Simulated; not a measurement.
`O=CS[SiH2]O` + H₂Se → `O=C[SeH]` + `O[SiH2]S`  (substitution at a C–S bond)

Calculated with an electronic-structure code (gas phase, PBE0-D4/def2-TZVP geometries, no zero-point term in ΔE). CBS: MP2 limit from def2 TZ/QZ plus the TZ coupled-cluster correction, frozen cores. DFT in def2-TZVPP. B3LYP here is the variant with VWN-RPA as its local correlation; programs differ in this. For Se outer-core shells are correlated without core-valence functions, which leaves a few kJ/mol of doubt a bond. Scalar relativity is left out up to krypton. Each species was taken in one conformer, which may not be the lowest.

```csv
level,ΔE (kcal/mol),difference from CCSD(T)/CBS
r2SCAN-D4,3.1,-0.3
PBE0-D4,3.3,-0.1
B3LYP-D4,2.9,-0.5
ωB97X-V,3.8,0.4
B2PLYP,2.4,-1.0
PBE,1.8,-1.6
HF/def2-TZVPP,2.2,-1.2
CCSD/def2-TZVPP,2.7,-0.7
SCS-MP2/def2-QZVPP,2.8,-0.6
MP2/CBS(def2),3.5,0.1
CCSD(T)/CBS,3.4,0
```

Largest T1 diagnostic among the species: 0.016.

In def2-TZVPP, CCSD(T) changes the Hartree–Fock value by +1.0 kcal/mol (the triples alone add +0.5 kcal/mol) and MP2 changes it by +1.0 kcal/mol. The D4 term adds +1.4 kcal/mol with B3LYP and +0.8 kcal/mol with PBE0; it sums over pairs of atoms, weighted by their polarisabilities, and B3LYP, whose exchange is more repulsive, gets the larger term.

CCSD(T)/CBS has its own doubt, a few kJ/mol and more with outer-core shells, so smaller differences from it don't rank the levels.

Wall times of runs on species here (3 to 9 atoms): PBE0-D4/def2-TZVPP single point (4 runs), 0.56 to 4.7 s each on 2 to 4 threads; PBE0-D4/def2-TZVP vibrational analysis (3 runs), 4.5 s to 1.9 min each on 2 threads. They ran on various AMD EPYC and Arm Neoverse processors. The hosts were shared, so the times are rough. The program was a development build.
